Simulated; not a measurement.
Basis-set series for `O=[N+]([O-])c1ccccc1`. Charge 0, multiplicity 1. All single points use the PBE0-D4/def2-TZVP geometry. It is one conformer, not always the lowest.

```json
{"functional": "PBE0-D4", "basis": "def2-SVP", "functions": "151", "energy (Eh)": "-435.95878", "HOMO (eV)": "-8.12", "LUMO (eV)": "-2.35"}
{"functional": "PBE0-D4", "basis": "def2-QZVPP", "functions": "663", "energy (Eh)": "-436.46781", "HOMO (eV)": "-8.14", "LUMO (eV)": "-2.52"}
{"functional": "ωB97M-V", "basis": "def2-SVP", "functions": "151", "energy (Eh)": "-436.27828", "HOMO (eV)": "-10.20", "LUMO (eV)": "-0.15"}
{"functional": "ωB97M-V", "basis": "def2-QZVPP", "functions": "663", "energy (Eh)": "-436.80246", "HOMO (eV)": "-10.23", "LUMO (eV)": "-0.40"}
```

Question: Give the rows for def2-TZVPP. (Best estimate.)

Answer: Computed: 
| functional | basis | functions | energy (Eh) | HOMO (eV) | LUMO (eV) |
| --- | --- | --- | --- | --- | --- |
| PBE0-D4 | def2-TZVPP | 349 | -436.44543 | -8.13 | -2.47 |
| ωB97M-V | def2-TZVPP | 349 | -436.78147 | -10.22 | -0.33 |

Wall times of runs on this molecule (14 atoms): PBE0-D4/def2-TZVPP single point, 8 s; PBE0-D4/def2-TZVP vibrational analysis, 3.4 min. They ran on one NVIDIA H100 GPU, with 2 threads of AMD EPYC 7R13. The hosts and some GPUs were shared with other jobs. The program was a development build.
